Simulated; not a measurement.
Polarisability of the thorium ion Th+, [Rn] 6d1 7s2, at imaginary frequency. Method: scalar-relativistic Kohn-Sham, LB94 model potential, spin-polarised, spherical densities, finite nucleus; open shells are filled with parallel spins first (spin-orbit coupling, left out, can overturn this in heavy ions); Fermi nuclear charge, rms radius 5.7848 fm; computed with a radial shooting solver on a logarithmic mesh with Libxc functionals. Response by self-consistent Sternheimer equations with the Hartree and adiabatic LDA kernel, the relativistic mass of each level held fixed and spin-orbit coupling left out.

w (hartree),alpha1(iw) (bohr^3)
0.00266,72.86
0.0143,72.55
0.0360,70.87
0.0697,65.99
0.118,56.46
0.186,43.44
0.280,30.54
0.413,20.41
0.605,13.32
0.892,8.445
1.35,5.046
2.12,2.748
3.59,1.310
6.94,0.4854
17.5,0.1102

Static values: alpha1 = 72.87 bohr^3 (10.80 angstrom^3; uncoupled 126.4). C6 = 985.7, triple-dipole C9 = 50120 atomic units. One-pole (London) frequency 4 C6 / (3 alpha1^2) = 0.247 hartree, against 0.502 for minus the highest occupied eigenvalue.

The calculation behind this took 2.4 s of wall time on one thread (processor not recorded).
